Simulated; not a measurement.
Values are calculated unless marked as measured or tabulated.
The scandium ion Sc+, 20 electrons, occupied as [Ne] 3s2 3p5.5 3d1 4s1 4f0.5 (fractional occupations, a model configuration).

Code: a radial shooting solver on a logarithmic mesh with Libxc functionals. Model: non-relativistic Kohn-Sham, LDA (Slater exchange, Perdew-Wang correlation), spin-polarised, spherical densities, point nucleus; open shells are filled with parallel spins first.

Energy parts (eV):
total: -20617.550
kinetic: 20587.363
electron-nucleus: -48607.530
Hartree: 8396.228
exchange-correlation: -993.612

Orbitals (lengths in bohr, moments of r in powers of bohr; <r^-3> diverges for s and p1/2):
[
 {"orbital": "1s up", "occ.": "1", "eigenvalue (eV)": "-4373.865", "<r^-3>": "-", "<1/r>": "20.49", "<r>": "0.07375", "<r^2>": "0.007300"},
 {"orbital": "1s down", "occ.": "1", "eigenvalue (eV)": "-4373.635", "<r^-3>": "-", "<1/r>": "20.49", "<r>": "0.07375", "<r^2>": "0.007300"},
 {"orbital": "2s up", "occ.": "1", "eigenvalue (eV)": "-482.6892", "<r^-3>": "-", "<1/r>": "4.238", "<r>": "0.3472", "<r^2>": "0.1426"},
 {"orbital": "2s down", "occ.": "1", "eigenvalue (eV)": "-482.1518", "<r^-3>": "-", "<1/r>": "4.240", "<r>": "0.3469", "<r^2>": "0.1424"},
 {"orbital": "2p up", "occ.": "3", "eigenvalue (eV)": "-402.0431", "<r^-3>": "218.2", "<1/r>": "4.179", "<r>": "0.3090", "<r^2>": "0.1180"},
 {"orbital": "2p down", "occ.": "3", "eigenvalue (eV)": "-401.5323", "<r^-3>": "218.4", "<1/r>": "4.181", "<r>": "0.3088", "<r^2>": "0.1178"},
 {"orbital": "3s up", "occ.": "1", "eigenvalue (eV)": "-67.8982", "<r^-3>": "-", "<1/r>": "1.309", "<r>": "1.073", "<r^2>": "1.327"},
 {"orbital": "3s down", "occ.": "1", "eigenvalue (eV)": "-66.2300", "<r^-3>": "-", "<1/r>": "1.307", "<r>": "1.074", "<r^2>": "1.329"},
 {"orbital": "3p up", "occ.": "3", "eigenvalue (eV)": "-47.1470", "<r^-3>": "25.30", "<1/r>": "1.192", "<r>": "1.151", "<r^2>": "1.557"},
 {"orbital": "3p down", "occ.": "2.5", "eigenvalue (eV)": "-45.4965", "<r^-3>": "25.21", "<1/r>": "1.190", "<r>": "1.152", "<r^2>": "1.559"},
 {"orbital": "3d up", "occ.": "1", "eigenvalue (eV)": "-16.0560", "<r^-3>": "1.795", "<1/r>": "0.8766", "<r>": "1.499", "<r^2>": "2.852"},
 {"orbital": "3d down", "occ.": "0", "eigenvalue (eV)": "-14.4309", "<r^-3>": "1.795", "<1/r>": "0.8757", "<r>": "1.503", "<r^2>": "2.878"},
 {"orbital": "4s up", "occ.": "1", "eigenvalue (eV)": "-12.9646", "<r^-3>": "-", "<1/r>": "0.4263", "<r>": "3.092", "<r^2>": "10.82"},
 {"orbital": "4s down", "occ.": "0", "eigenvalue (eV)": "-11.4732", "<r^-3>": "-", "<1/r>": "0.4159", "<r>": "3.174", "<r^2>": "11.46"},
 {"orbital": "4f up", "occ.": "0.5", "eigenvalue (eV)": "-2.1307", "<r^-3>": "0.003019", "<1/r>": "0.1203", "<r>": "9.514", "<r^2>": "101.3"},
 {"orbital": "4f down", "occ.": "0", "eigenvalue (eV)": "-1.8591", "<r^-3>": "0.002057", "<1/r>": "0.1076", "<r>": "10.52", "<r^2>": "123.1"}
]

The highest occupied level is 4f up at -2.131 eV. The configuration is held as typed, so some empty levels lie below it. The spin density at the nucleus is 3.860 e/bohr^3 (1s -0.084, 2s -0.231, 3s 0.111, 4s 4.063), a Fermi contact field of 202 T. The density falls to 0.001 e/bohr^3 at r = 4.14 bohr.

Cost: the run behind this took 0.18 s of wall time on one thread (processor not recorded).
